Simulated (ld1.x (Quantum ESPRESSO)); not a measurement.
Building the TM potential for hydrogen (LDA (PZ), scalar-relativistic).

hydrogen, norm-conserving Troullier–Martins (Kleinman–Bylander form), made with ld1.x (Quantum ESPRESSO) 7.5 (LDA (PZ), scalar-relativistic). Core none, reference 1s1. Waves: 2p channel at -0.05 Ry: rc 0.95 bohr; 1s (bound): rc 1.20 bohr. Local part: the s channel. Core correction: none.

Results:

```json
{"Cutoffs needed": "21 Ry and 35 Ry (the cutoffs (Ry, on a coarse ladder) from which the occupation-weighted sum of valence levels, in a spherical-Bessel basis at the reference potential, stays within 10 and 1 mRy of its value at 400 Ry)", "Ghost test": "no extra level below or beside the all-electron valence levels (p, s, d, f tested) (spherical-Bessel basis up to 400 Ry, 20 bohr box)"}
```

Generation and tests took about 1.4 s on one core of a shared server CPU.
